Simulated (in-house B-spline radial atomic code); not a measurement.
Mt⁴⁺. Computed with a B-spline radial atomic code. Model: all-electron spherical atom, spin shells full or empty, radial basis limit, no spin-orbit coupling, Breit or QED, empty-state partial waves extrapolated as (l+1/2)^-4, RPA, G0W0 and static COHSEX of the highest shell as one setting changes (uncorrelated shells keep exact exchange).

Without the two-electron picture change, core correlation of heavy ions comes too large.

Given: element Mt; charge 4; filled core Rn; hamiltonian one-electron scalar X2C; mean-field start PBE; highest l of empty states 9; nuclear rms radius 6.0196 fm; highest mean-field shell 6d up.

Shell: 5f 7 7, 6d 5 0 (electrons up and down).

| lowest nl shells left uncorrelated | RPA correlation energy (hartree) | G0W0 level (eV) | G0W0 minus most complete (meV) | COHSEX level (eV) | linearised minus solved G0W0 (meV) |
| --- | --- | --- | --- | --- | --- |
| 0 | -10.287 | -54.552 | 0 | -57.11 | 876.5 |
| 1 | -9.8706 | -54.552 | 0 | -57.11 | 876.5 |
| 2 | -9.6181 | -54.552 | 0.2 | -57.11 | 876.5 |
| 3 | -8.9164 | -54.552 | 0.6 | -57.112 | 876.5 |
| 4 | -8.7043 | -54.551 | 0.9 | -57.111 | 876.5 |
| 5 | -8.0379 | -54.551 | 1.6 | -57.111 | 876.5 |
| 6 | -6.9043 | -54.549 | 3.6 | -57.106 | 876.4 |
| 7 | -6.711 | -54.549 | 3.7 | -57.105 | 876.4 |
| 8 | -6.1195 | -54.548 | 3.9 | -57.104 | 876.4 |
| 9 | -5.0665 | -54.556 | -4.1 | -57.119 | 876.4 |
| 10 | ? | ? | ? | ? | ? |
| 11 | -3.379 | -54.527 | 25.1 | -57.056 | 875.4 |
| 12 | -2.8778 | -54.534 | 18.5 | -57.074 | 875.6 |
| 13 | ? | ? | ? | ? | ? |
| 14 | -1.7813 | -54.566 | -13.4 | -57.138 | 897 |
| 15 | -1.1614 | -54.909 | -356.6 | -57.357 | 997.2 |
| 16 | -0.14092 | -54.376 | 175.8 | -56.247 | 1021 |

What follows for lowest nl shells left uncorrelated = 10?

RPA correlation energy -3.5329 hartree; G0W0 level -54.526 eV; G0W0 minus most complete 25.7 meV; COHSEX level -57.054 eV; linearised minus solved G0W0 875.4 meV.

What follows for lowest nl shells left uncorrelated = 13?

RPA correlation energy -1.9733 hartree; G0W0 level -54.566 eV; G0W0 minus most complete -13.7 meV; COHSEX level -57.119 eV; linearised minus solved G0W0 881.9 meV.

Run times: 17 timed runs behind this took 1.5 to 14 s of wall time each (median 7.1 s), on one thread of Arm Neoverse V1. The hosts were shared, so the times are rough.
